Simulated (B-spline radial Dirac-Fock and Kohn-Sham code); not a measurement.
X-ray scattering factor of Bk⁵¹⁺

System: berkelium as Bk⁵¹⁺, 1s2 2s2 2p6 3s2 3p6 3d10 4s2 4p6 4d10.

Method: Dirac-Fock densities. Computed with a radial atomic solver. f₀ is the Fourier transform of the spherical electron density, S the Waller-Hartree incoherent function, and s = sin θ/λ.

```tsv
s (Å⁻¹)	f₀	S
0	46.000	0.000
0.09	45.872	0.104
0.11	45.809	0.156
0.13	45.734	0.217
0.16	45.598	0.327
0.2	45.375	0.508
0.25	45.029	0.786
0.3	44.612	1.118
0.37	43.914	1.667
0.46	42.839	2.497
0.56	41.438	3.550
0.69	39.356	5.060
0.85	36.522	7.029
1.05	32.807	9.497
1.29	28.492	12.317
1.58	23.968	15.456
1.95	19.656	19.089
2.39	16.376	22.860
2.94	13.799	26.602
3.62	11.265	29.946
4.45	8.541	32.907
5.47	6.275	35.647
6.72	4.949	38.140
```

f₀ starts at the number of electrons, 46, and has fallen to half at s ≈ 1.66 Å⁻¹. The sum of ⟨r²⟩ over the electrons is 2.144 bohr².
